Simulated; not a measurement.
Energy difference R1 → P1 + P2, each structure at its B3LYP-D3(BJ)/def2-TZVP stationary point, reached from a drawn start (curvature not checked).
R1: F3Y (SMILES [F][Y]([F])[F]), charge 0, multiplicity 1.
P1, F2Y (SMILES [F][Y][F]) (charge 0, multiplicity 2):
```xyz
3

Y      0.00373     0.00502    -0.69460
F      1.68176    -0.00600     0.35625
F     -1.68539     0.00098     0.33835
```
P2: F atom, charge 0, multiplicity 2.

P less R. No zero-point or thermal terms; singlets are restricted closed shells; open shells are unrestricted; no spin–orbit coupling. The spin states of the d-block species are the ones drawn and need not be the lowest.

Frozen-core correlation throughout.

Codes used: unnamed code (Gaussian basis) for Hartree–Fock, density functionals and correlated methods. No computed number here is a measurement. Elements past Kr take the def2 small-core potentials, without spin–orbit coupling.

```tsv
level	reaction energy (kJ/mol)
HF/def2-SVP	493.0
HF/def2-QZVPP	479.7
PBE/def2-TZVPP	649.9
B97M-V/def2-TZVPP	636.6
B3LYP/def2-TZVPP	631.2
CAM-B3LYP/def2-TZVPP	645.4
B2PLYP/def2-TZVPP	643.4
CCSD/def2-TZVPP	632.6
CCSD(T)/def2-QZVPP	[?]
```

### Question
Fill in the missing entries.

### Answer

- CCSD(T)/def2-QZVPP, reaction energy (kJ/mol): 657.9

The program is a quantum-chemistry and plane-wave code.
